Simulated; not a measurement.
The numbers below are computed, except where a source is named.
Ionisation ladder of radium, from Ra to Ra8+. Each ion is in the ground configuration listed by NIST, and IE = E(next ion) - E(this ion). Level of theory: scalar-relativistic Kohn-Sham, PBEsol, spin-polarised, spherical densities, point nucleus; open shells are filled with parallel spins first (spin-orbit coupling, left out, can overturn this in heavy ions) (a radial shooting solver on a logarithmic mesh with Libxc functionals).

species  configuration  E (hartree)  IE, Delta-SCF (eV)  IE, NIST (eV)    kind  error (eV)
Ra            [Rn] 7s2  -24968.0057               5.281          5.278    exp.      +0.002
Ra+           [Rn] 7s1  -24967.8117              10.266         10.147    exp.      +0.119
Ra2+              [Rn]  -24967.4344              33.644             31  theory      +2.644
Ra3+          [Hg] 6p5  -24966.1980              43.812             41  theory      +2.812
Ra4+          [Hg] 6p4  -24964.5880              54.232             53  theory      +1.332
Ra5+          [Hg] 6p3  -24962.5950              68.271             64  theory      +4.271
Ra6+          [Hg] 6p2  -24960.0861              79.865             82  theory      -2.135
Ra7+          [Hg] 6p1  -24957.1511              91.550             97  theory      -5.450
Ra8+              [Hg]  -24953.7867              127.97            124  theory        +4.0

Reference values: NIST Atomic Spectra Database (exp. = measured, semi-emp. = semi-empirical, theory = theoretical value adopted there). Errors are taken from the NIST values before rounding. The ionisation energy per charge of the ion left behind rises most, in proportion, at Ra2+ ([Rn]), from 5.133 to 11.215 eV. Open shells are spherical and high-spin; term and fine-structure splittings are not resolved. Spin-orbit splitting is averaged out at the scalar-relativistic level.

Time and hardware: 10 timed runs behind this took 0.41 to 5.6 s of wall time each (median 0.43 s), on one thread (processor not recorded).
